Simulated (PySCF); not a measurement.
## Frontier levels across methods

CH₇BClNSi.
Structure used (PBE0-D3(BJ)/def2-SVP), in Å, numbered top down from 1:
```xyz
12
CH7BClNSi angstrom
N     -2.002    0.219    0.687
B     -1.004   -0.580    0.134
Cl    -1.463   -1.630   -1.239
C      0.486   -0.563    0.616
Si     1.568    0.485   -0.521
H     -1.833    0.848    1.460
H     -2.952    0.225    0.339
H      0.907   -1.582    0.606
H      0.583   -0.162    1.639
H      1.571   -0.067   -1.908
H      1.052    1.889   -0.569
H      2.977    0.525   -0.019
```

Basis pcSseg-2 throughout (PySCF), one geometry. The structure is a single PBE0-D3(BJ)/def2-SVP conformer in the gas phase; no vibrational or solvent corrections.

Q: How do the orbital energies, the gap and the dipole change with the method?

A: 
```csv
method,kind,HOMO (eV),LUMO (eV),gap (eV),μ (D),SCF cycles
BLYP,GGA,-6.77,-0.61,6.17,2.65,15
OPBE,GGA,-6.89,-0.60,6.29,2.69,15
B97-D,GGA,-6.89,-0.57,6.32,2.67,15
PBE,GGA,-6.92,-0.74,6.17,2.67,15
KT3,GGA,-6.99,-0.74,6.25,2.62,15
KT2,GGA,-6.99,-0.77,6.21,2.63,15
BP86,GGA,-7.01,-0.81,6.21,2.68,14
LDA,LDA,-7.07,-0.98,6.09,2.70,15
B97-2,global hybrid,-8.00,0.17,8.17,2.68,13
B3LYP,global hybrid,-8.02,-0.15,7.88,2.67,13
PBE0,global hybrid,-8.28,0.14,8.41,2.69,12
mPW1PW91,global hybrid,-8.30,0.14,8.44,2.69,12
BHandHLYP,global hybrid,-9.53,0.70,10.23,2.68,12
CAM-B3LYP,range-separated hybrid,-9.67,0.85,10.53,2.69,12
wB97X-D,range-separated hybrid,-10.16,1.83,11.99,2.72,13
LC-wPBE,range-separated hybrid,-11.09,2.01,13.10,2.72,13
HF,Hartree–Fock,-11.56,2.39,13.94,2.70,10
```

The HOMO spans 4.78 eV, from BLYP down to HF, and the gap runs from 6.09 eV (LDA) to 13.94 eV (HF). Over the methods BLYP (0 %), OPBE (0 %), B97-D (0 %), PBE (0 %), KT3 (0 %), KT2 (0 %), BP86 (0 %), LDA (0 %), B97-2 (21 %), B3LYP (20 %), PBE0 (25 %), mPW1PW91 (25 %), BHandHLYP (50 %), HF (100 %), a straight line through the gap against the share of exact exchange rises by 0.78 eV for each 10 % (correlation coefficient 0.998). The dipole ranges from 2.62 D (KT3) to 2.72 D (LC-wPBE). This basis has no diffuse functions.

Run times: 17 timed runs behind this (inputs of 12 atoms) needed 23 to 67 s of wall time each (median 51 s), on one thread of Arm Neoverse V1. For example: HF/pcSseg-2 NMR shielding, 23 s; BHandHLYP/pcSseg-2 NMR shielding, 39 s; LDA/pcSseg-2 NMR shielding, 43 s; B97-D/pcSseg-2 NMR shielding, 52 s; OPBE/pcSseg-2 NMR shielding, 52 s; LC-wPBE/pcSseg-2 NMR shielding, 67 s. Each time covers all that its run computed. The hosts were shared with other jobs, which can slow a run.
